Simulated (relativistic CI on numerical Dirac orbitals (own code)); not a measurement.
Inner-shell lines of Th LXXX

Calculated at this level of theory: Dirac-Coulomb-Breit CI, orbitals from a KLI potential per configuration, model QED, valence Slater integrals scaled by 0.9 (own radial code, finite nucleus).

Configurations in the expansion (outside the closed core 1s2 2s2): 2p6 3s, 2p5 3s2, 2p5 3s 3d, 2p5 3s 4s, 2p5 3s 3p, 2p6 3p, 2p5 3p 4s. Levels of other configurations are missing.

The table holds the strongest lines. The upper levels have an inner-shell vacancy. Auger decay, open to those above the ionisation limit, is not computed, and radiative decays to configurations outside the model are missing too. Absolute energies can be off by a few tenths of a per cent, and at this charge the scaling can make term splittings too narrow, so close lines can change order. LS names give the leading component, which can be well under half, for lower levels too. Brackets number the levels in order of energy.

| λ (Å) | Upper | Lower | A (s⁻¹) | gA (s⁻¹) |
| --- | --- | --- | --- | --- |
| 1.01301 | 2p5 3s 3p 2P_3/2 [10] | 2p6 3p 2P°_3/2 [3] | 2.16e+14 | 8.62e+14 |
| 1.01234 | 2p5 3s 3p 4P_5/2 [11] | 2p6 3p 2P°_3/2 [3] | 1.71e+14 | 1.03e+15 |
| 1.01179 | 2p5 3s 3p 2D_3/2 [7] | 2p6 3p 2P°_1/2 [2] | 3.13e+14 | 1.25e+15 |
| 1.01149 | 2p5 3s 3p 2P_1/2 [8] | 2p6 3p 2P°_1/2 [2] | 3.87e+14 | 7.74e+14 |
| 1.01123 | 2p5 3s 3p 2P_1/2 [12] | 2p6 3p 2P°_3/2 [3] | 3.26e+14 | 6.52e+14 |
| 1.00996 | 2p5 3s2 2P°_3/2 [4] | 2p6 3s 2S_1/2 [1] | 3.13e+14 | 1.25e+15 |
| 1.00948 | 2p5 3s 3p 2D_5/2 [13] | 2p6 3p 2P°_3/2 [3] | 2.14e+14 | 1.29e+15 |
| 1.00868 | 2p5 3s 3p 2P_3/2 [14] | 2p6 3p 2P°_3/2 [3] | 1.73e+14 | 6.91e+14 |
| 0.906939 | 2p5 3s 3d 4P°_3/2 [17] | 2p6 3s 2S_1/2 [1] | 2.71e+14 | 1.09e+15 |
| 0.906088 | 2p5 3s 3d 2P°_1/2 [20] | 2p6 3s 2S_1/2 [1] | 4.17e+14 | 8.33e+14 |
| 0.889944 | 2p5 3s 3d 2P°_3/2 [29] | 2p6 3s 2S_1/2 [1] | 6.44e+15 | 2.57e+16 |
| 0.889526 | 2p5 3s 3d 2P°_1/2 [30] | 2p6 3s 2S_1/2 [1] | 6.31e+15 | 1.26e+16 |
| 0.78781 | 2p5 3s 3p 2D_5/2 [36] | 2p6 3p 2P°_3/2 [3] | 1.09e+14 | 6.57e+14 |
| 0.787606 | 2p5 3s 3p 4D_3/2 [33] | 2p6 3p 2P°_1/2 [2] | 1.10e+14 | 4.39e+14 |
| 0.721106 | 2p5 3s 3d 4D°_1/2 [41] | 2p6 3s 2S_1/2 [1] | 4.22e+15 | 8.45e+15 |
| 0.720804 | 2p5 3s 3d 2P°_3/2 [42] | 2p6 3s 2S_1/2 [1] | 4.21e+15 | 1.68e+16 |
| 0.705326 | 2p5 3p 4s 2D_3/2 [53] | 2p6 3p 2P°_1/2 [2] | 1.35e+14 | 5.39e+14 |
| 0.704986 | 2p5 3s 4s 2P°_3/2 [48] | 2p6 3s 2S_1/2 [1] | 9.30e+13 | 3.72e+14 |
| 0.704879 | 2p5 3p 4s 2D_5/2 [58] | 2p6 3p 2P°_3/2 [3] | 1.30e+14 | 7.77e+14 |
| 0.704269 | 2p5 3p 4s 2P_3/2 [60] | 2p6 3p 2P°_3/2 [3] | 1.03e+14 | 4.14e+14 |

Time and hardware: the calculation behind this needed 0.39 s of wall time on one thread (processor not recorded).
